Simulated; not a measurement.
AlH5O2SeSi. Charge 0, multiplicity 1. The bonds changed during the relaxation, so this is another structure than the one it started from.

Z-matrix (Å, degrees):
```
Si
O 1 1.628
Al 1 2.411 2 124.8
O 1 1.643 2 106.1 3 -177.6
Se 1 2.579 2 104.3 3 -66.0
H 2 0.961 1 118.0 3 150.5
H 3 1.581 1 116.8 2 10.4
H 3 1.587 1 113.7 2 172.5
H 4 0.959 1 117.2 2 -168.5
H 5 1.469 1 91.9 2 -147.3
```

(1) List the harmonic frequencies (cm⁻¹, unscaled) at PBE0-D4/def2-TZVP. (An estimate is asked.)

(2) Is this a minimum?

(3) Give the ideal-gas thermochemistry at 298.15 K and 1 bar (rigid rotor, harmonic oscillator; point group C1, symmetry number 1).

(4) And at 400, 500, 600, 800 and 1000 K?

(5) Rotational constants (cm⁻¹)?

## Answers

(1) Computed: 101, 102, 138, 179, 241, 262, 301, 307, 344, 404, 415, 467, 524, 581, 709, 795, 819, 908, 970, 1911, 1940, 2442, 3882, 3911.

(2) Yes, all 24 modes are real.

(3) Zero-point energy 135.5 kJ/mol; H(298) − E = 162.4 kJ/mol; entropy 394.4 J/(mol·K), of which translation 173.0, rotation 120.7, vibration 100.8; G(298) − E = 44.8 kJ/mol.

(4) 
```json
{"T (K)": "400", "H − E (kJ/mol)": "177.7", "S (J/mol/K)": "438.3", "G − E (kJ/mol)": "2.3"}
{"T (K)": "500", "H − E (kJ/mol)": "194.1", "S (J/mol/K)": "474.9", "G − E (kJ/mol)": "-43.4"}
{"T (K)": "600", "H − E (kJ/mol)": "211.4", "S (J/mol/K)": "506.5", "G − E (kJ/mol)": "-92.5"}
{"T (K)": "800", "H − E (kJ/mol)": "248.3", "S (J/mol/K)": "559.5", "G − E (kJ/mol)": "-199.3"}
{"T (K)": "1000", "H − E (kJ/mol)": "287.2", "S (J/mol/K)": "602.8", "G − E (kJ/mol)": "-315.6"}
```

(5) 0.07824, 0.04668, 0.03811.

Wall times of runs on this molecule (10 atoms): PBE0-D4/def2-TZVP vibrational analysis, 3.1 min; PBE0-D4/def2-TZVP relaxation, 6.8 min. They ran on 4 threads of Arm Neoverse V2. The hosts were shared, and the program was a development build.
